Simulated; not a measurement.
C$_{6}$H$_{6}$O$_{3}$, SMILES `COC(=O)c1ccco1`, relaxed with RKS PBE-D4/def2-SVP from a rough embedded geometry. The force threshold is 0.03 eV/Å; the program also tests the step.

Charge 0, multiplicity 1.

Start:

```xyz
15

C    -3.017    0.181   -0.123
O    -1.646    0.443    0.130
C    -0.785   -0.475   -0.329
O    -1.115   -1.473   -0.923
C     0.605   -0.127   -0.027
C     1.757   -0.812   -0.332
C     2.816   -0.042    0.186
C     2.233    1.049    0.765
O     0.906    1.007    0.642
H    -3.317   -0.758    0.347
H    -3.198    0.107   -1.197
H    -3.568    1.015    0.303
H     1.814   -1.742   -0.858
H     3.862   -0.265    0.138
H     2.654    1.893    1.278
```

```json
{"step": "1", "energy (eV)": "-12437.2481", "largest force (eV/Å)": "0.823", "largest move (Å)": "0.000"}
{"step": "2", "energy (eV)": "-12437.3396", "largest force (eV/Å)": "0.404", "largest move (Å)": "0.037"}
{"step": "3", "energy (eV)": "-12437.3503", "largest force (eV/Å)": "0.106", "largest move (Å)": "0.015"}
{"step": "4", "energy (eV)": "-12437.3508", "largest force (eV/Å)": "0.031", "largest move (Å)": "0.005"}
{"step": "5", "energy (eV)": "-12437.3508", "largest force (eV/Å)": "0.010", "largest move (Å)": "0.003"}
```

End:

```xyz
15

C    -3.035    0.181   -0.124
O    -1.657    0.461    0.138
C    -0.790   -0.472   -0.328
O    -1.122   -1.482   -0.928
C     0.608   -0.131   -0.029
C     1.765   -0.823   -0.336
C     2.843   -0.047    0.186
C     2.261    1.059    0.772
O     0.913    1.019    0.649
H    -3.342   -0.775    0.346
H    -3.224    0.103   -1.214
H    -3.607    1.023    0.307
H     1.807   -1.775   -0.876
H     3.914   -0.271    0.138
H     2.667    1.930    1.299
```

It took 17 s on 2 threads of an AMD EPYC 7R13 on a shared host, with 0.25 GiB of host memory at the peak.
